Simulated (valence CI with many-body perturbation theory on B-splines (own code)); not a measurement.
## Forbidden lines of Og XLV

Level of theory: relativistic CI+MBPT: six valence electrons over a frozen Dirac-Fock core [Xe] 4f14, radial functions for each j: 7 s, 7 p, 8 d, 6 f, 4 g, 1 h, with the one-electron correlation potential Σ1 (screened to all orders), the two-electron term Σ2, the three-electron term Σ3, Breit, model QED; selected single and double excitations, second order for the rest, scaled by the run's own slope (own B-spline code, finite nucleus).

The last digits are not significant, and no measured levels were compared; by estimate large intervals hold to a few tenths of a per cent, small ones and those within an open d or f shell to about a per cent. Among the levels kept, up to 530 cm⁻¹ of a level comes from second order outside the variational space, and about a tenth of that is noise between levels of different J, which matters for small intervals. The list stops below the first excitations out of the core. Only levels of the ground parity were solved; by the run's estimate the other parity begins above the list, which can be wrong where configurations are misplaced. The start configuration was taken from a lighter ion of the sequence.

Lines 1 to 50 of 93 in falling wavelength, among levels below 1189000 cm⁻¹, chosen from the decays that carry over 1 % of a level's rate. Wavelengths and rates use the calculated energies. Electric multipoles are in the length gauge with retardation, E1 and E2 with the static RPA response of the core. M1 uses the relativistic operator with retardation. S is in atomic units (e²a₀⁴ for E2 and M2, e²a₀⁶ for E3), for M1 in squared Bohr magnetons. Weak lines are less certain than strong ones. Lines between different terms over intervals too small for the method are left out, as are lines whose strength nearly cancels. The highest levels of a list are the least certain.

Levels are named by their leading jj configuration (3d3/2^4 stands for four electrons in 3d with j = 3/2), which in mixed levels can hold well under half, so a name can repeat and another be missing. Letters in brackets count levels of one name in rising energy.

| λ vac (Å) | Upper | Lower | Type | A (s⁻¹) | S (a.u.) |
| --- | --- | --- | --- | --- | --- |
| 4700 | (5d3/2^4 5d5/2^2) J=2 | (5d3/2^4 5d5/2^2) J=4 | E2 | 5.95e-03 | 6.09e-02 |
| 1807 | (5d3/2^3 5d5/2^3) J=0 | (5d3/2^3 5d5/2^3) J=1 [a] | M1 | 2.04e+03 | 4.45e-01 |
| 1796 | (5d3/2^4 5d5/2^2) J=0 | (5d3/2^4 5d5/2^2) J=2 | E2 | 2.86e+00 | 4.77e-02 |
| 1128 | (5d3/2^3 5d5/2^3) J=4 [b] | (5d3/2^3 5d5/2^3) J=4 [a] | M1 | 7.34e+02 | 3.51e-01 |
| 1084 | (5d3/2^3 5d5/2^3) J=2 [b] | (5d3/2^3 5d5/2^3) J=3 [a] | M1 | 1.40e+03 | 3.30e-01 |
| 291.6 | (5d3/2^2 5d5/2^4) J=2 [a] | (5d3/2^3 5d5/2^3) J=1 [b] | M1 | 6.96e+04 | 3.20e-01 |
| 286.6 | (5d3/2^3 5d5/2^3) J=1 [a] | (5d3/2^4 5d5/2^2) J=0 | M1 | 2.72e+05 | 7.14e-01 |
| 286.3 | (5d3/2^2 5d5/2^4) J=0 [a] | (5d3/2^3 5d5/2^3) J=1 [b] | M1 | 1.45e+05 | 1.26e-01 |
| 280.5 | (5d3/2^2 5d5/2^4) J=4 [a] | (5d3/2^3 5d5/2^3) J=4 [b] | M1 | 5.72e+04 | 4.21e-01 |
| 278.1 | (5d3/2^2 5d5/2^4) J=3 [a] | (5d3/2^3 5d5/2^3) J=2 [b] | M1 | 8.90e+04 | 4.97e-01 |
| 277.9 | (5d3/2^2 5d5/2^4) J=3 [a] | (5d3/2^3 5d5/2^3) J=3 [c] | M1 | 4.57e+04 | 2.54e-01 |
| 269.8 | (5d3/2^2 5d5/2^4) J=5 | (5d3/2^3 5d5/2^3) J=4 [b] | M1 | 2.49e+05 | 2.00e+00 |
| 264.0 | (5d3/2^2 5d5/2^4) J=2 [a] | (5d3/2^3 5d5/2^3) J=3 [b] | M1 | 3.74e+04 | 1.27e-01 |
| 259.5 | (5d3/2^2 5d5/2^4) J=1 | (5d3/2^3 5d5/2^3) J=2 [b] | M1 | 3.38e+05 | 6.56e-01 |
| 259.2 | (5d3/2^2 5d5/2^4) J=3 [b] | (5d3/2^3 5d5/2^3) J=2 [b] | M1 | 6.66e+04 | 3.01e-01 |
| 258.3 | (5d3/2^2 5d5/2^4) J=3 [b] | (5d3/2^3 5d5/2^3) J=4 [b] | M1 | 3.95e+05 | 1.77e+00 |
| 255.7 | (5d3/2^3 5d5/2^3) J=3 [a] | (5d3/2^4 5d5/2^2) J=2 | M1 | 4.84e+05 | 2.10e+00 |
| 255.3 | (5d3/2^2 5d5/2^4) J=1 | (5d3/2^3 5d5/2^3) J=1 [b] | M1 | 3.32e+05 | 6.15e-01 |
| 251.6 | (5d3/2^2 5d5/2^4) J=4 [a] | (5d3/2^3 5d5/2^3) J=3 [b] | M1 | 1.11e+05 | 5.90e-01 |
| 251.6 | (5d3/2^2 5d5/2^4) J=4 [b] | (5d3/2^3 5d5/2^3) J=3 [c] | M1 | 6.28e+04 | 3.34e-01 |
| 250.9 | (5d3/2^2 5d5/2^4) J=4 [b] | (5d3/2^3 5d5/2^3) J=4 [b] | M1 | 1.75e+04 | 9.23e-02 |
| 250.5 | (5d3/2^2 5d5/2^4) J=2 [b] | (5d3/2^3 5d5/2^3) J=2 [b] | M1 | 4.25e+04 | 1.24e-01 |
| 248.8 | (5d3/2^2 5d5/2^4) J=3 [a] | (5d3/2^3 5d5/2^3) J=3 [b] | M1 | 1.49e+05 | 5.94e-01 |
| 247.2 | (5d3/2^3 5d5/2^3) J=1 [a] | (5d3/2^4 5d5/2^2) J=2 | M1 | 1.75e+06 | 2.94e+00 |
| 246.6 | (5d3/2^2 5d5/2^4) J=2 [b] | (5d3/2^3 5d5/2^3) J=1 [b] | M1 | 2.23e+04 | 6.19e-02 |
| 245.7 | (5d3/2^2 5d5/2^4) J=3 [a] | (5d3/2^3 5d5/2^3) J=2 [a] | M1 | 3.57e+05 | 1.37e+00 |
| 244.7 | (5d3/2^2 5d5/2^4) J=1 | (5d3/2^3 5d5/2^3) J=0 | M1 | 4.21e+05 | 6.86e-01 |
| 242.5 | (5d3/2^3 5d5/2^3) J=3 [a] | (5d3/2^4 5d5/2^2) J=4 | M1 | 1.24e+06 | 4.58e+00 |
| 241.3 | (5d3/2^3 5d5/2^3) J=4 [a] | (5d3/2^4 5d5/2^2) J=4 | M1 | 1.51e+06 | 7.06e+00 |
| 240.8 | (5d3/2^2 5d5/2^4) J=2 [a] | (5d3/2^3 5d5/2^3) J=1 [a] | M1 | 8.19e+05 | 2.12e+00 |
| 237.9 | (5d3/2^2 5d5/2^4) J=4 [a] | (5d3/2^3 5d5/2^3) J=5 | M1 | 3.63e+05 | 1.63e+00 |
| 237.4 | (5d3/2^3 5d5/2^3) J=1 [b] | (5d3/2^4 5d5/2^2) J=0 | M1 | 6.97e+05 | 1.04e+00 |
| 237.2 | (5d3/2^2 5d5/2^4) J=0 [a] | (5d3/2^3 5d5/2^3) J=1 [a] | M1 | 3.73e+06 | 1.84e+00 |
| 233.9 | (5d3/2^3 5d5/2^3) J=2 [b] | (5d3/2^4 5d5/2^2) J=0 | E2 | 2.38e+03 | 7.44e-03 |
| 233.6 | (5d3/2^2 5d5/2^4) J=3 [b] | (5d3/2^3 5d5/2^3) J=3 [b] | M1 | 6.95e+05 | 2.30e+00 |
| 233.2 | (5d3/2^2 5d5/2^4) J=2 [a] | (5d3/2^3 5d5/2^3) J=3 [a] | M1 | 2.52e+06 | 5.92e+00 |
| 231.8 | (5d3/2^2 5d5/2^4) J=5 | (5d3/2^3 5d5/2^3) J=6 | M1 | 8.32e+05 | 4.23e+00 |
| 231.3 | (5d3/2^2 5d5/2^4) J=2 [c] | (5d3/2^3 5d5/2^3) J=2 [b] | M1 | 8.09e+05 | 1.85e+00 |
| 231.1 | (5d3/2^2 5d5/2^4) J=1 | (5d3/2^3 5d5/2^3) J=2 [a] | M1 | 3.10e+05 | 4.26e-01 |
| 231.1 | (5d3/2^2 5d5/2^4) J=2 [c] | (5d3/2^3 5d5/2^3) J=3 [c] | M1 | 7.05e+05 | 1.61e+00 |
| 230.9 | (5d3/2^2 5d5/2^4) J=3 [b] | (5d3/2^3 5d5/2^3) J=2 [a] | M1 | 4.79e+05 | 1.53e+00 |
| 230.2 | (5d3/2^2 5d5/2^4) J=5 | (5d3/2^3 5d5/2^3) J=5 | M1 | 4.26e+05 | 2.12e+00 |
| 229.4 | (5d3/2^3 5d5/2^3) J=2 [a] | (5d3/2^4 5d5/2^2) J=2 | M1 | 9.51e+05 | 2.13e+00 |
| 227.9 | (5d3/2^2 5d5/2^4) J=2 [c] | (5d3/2^3 5d5/2^3) J=1 [b] | M1 | 4.02e+05 | 8.82e-01 |
| 227.6 | (5d3/2^3 5d5/2^3) J=5 | (5d3/2^4 5d5/2^2) J=4 | M1 | 3.33e+05 | 1.60e+00 |
| 227.6 | (5d3/2^3 5d5/2^3) J=5 | (5d3/2^4 5d5/2^2) J=4 | E2 | 5.73e+03 | 3.43e-02 |
| 227.5 | (5d3/2^2 5d5/2^4) J=4 [b] | (5d3/2^3 5d5/2^3) J=3 [b] | M1 | 2.13e+05 | 8.39e-01 |
| 226.8 | (5d3/2^3 5d5/2^3) J=3 [b] | (5d3/2^4 5d5/2^2) J=2 | M1 | 1.45e+05 | 4.38e-01 |
| 226.5 | (5d3/2^2 5d5/2^4) J=2 [b] | (5d3/2^3 5d5/2^3) J=3 [b] | M1 | 4.21e+05 | 9.08e-01 |
| 226.1 | (5d3/2^3 5d5/2^3) J=6 | (5d3/2^4 5d5/2^2) J=4 | E2 | 7.57e+02 | 5.19e-03 |

Timing: the calculation behind this needed 42 min of wall time on one thread of Intel Xeon at 2.3 GHz. The host was shared with other jobs.
